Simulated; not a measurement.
The aluminium ion Al2+, 11 electrons, occupied as [He] 2s2 2p5.5 3s1.5 (fractional occupations, a model configuration).

Method: scalar-relativistic Kohn-Sham, BLYP, spin-polarised, spherical densities, finite nucleus; open shells are filled with parallel spins first; Fermi nuclear charge, rms radius 3.061 fm; computed with a radial shooting solver on a logarithmic mesh with Libxc functionals.

Energy parts (eV):
part                      energy
total                  -6548.365
kinetic                 6561.791
electron-nucleus      -15361.260
Hartree                 2734.594
exchange-correlation    -483.490

Orbitals (lengths in bohr, moments of r in powers of bohr; <r^-3> diverges for s and p1/2):
orbital  occ.  eigenvalue (eV)   <1/r>  <r^-3>
1s up       1        -1546.733   12.63       -
1s down     1        -1545.960   12.64       -
2s up       1        -137.8725   2.379       -
2s down     1        -136.3900   2.372       -
2p up       3         -99.9605   2.264   37.71
2p down   2.5         -98.3650   2.256   37.44
3s up       1         -26.0145  0.6505       -
3s down   0.5         -25.1729  0.6468       -

The highest occupied level is 3s down at -25.173 eV. The spin density at the nucleus is 2.563 e/bohr^3 (1s -0.362, 2s 0.358, 3s 2.567). Summed over all electrons, <r^2> = 10.95 bohr^2, which gives a Langevin (diamagnetic) susceptibility term of -8.67 x 10^-6 cm^3/mol. The density falls to 0.001 e/bohr^3 at r = 3.47 bohr. Spin moment in Bohr magnetons: 1. The electron density at the nucleus is 1511 e/bohr^3 (large components only).

Empty levels of this run are not shown, since the potential may be unsettled where no density lies.

Time and hardware: the run behind this needed 0.15 s of wall time on one thread of Arm Neoverse V2. The host was shared, so the time is rough.
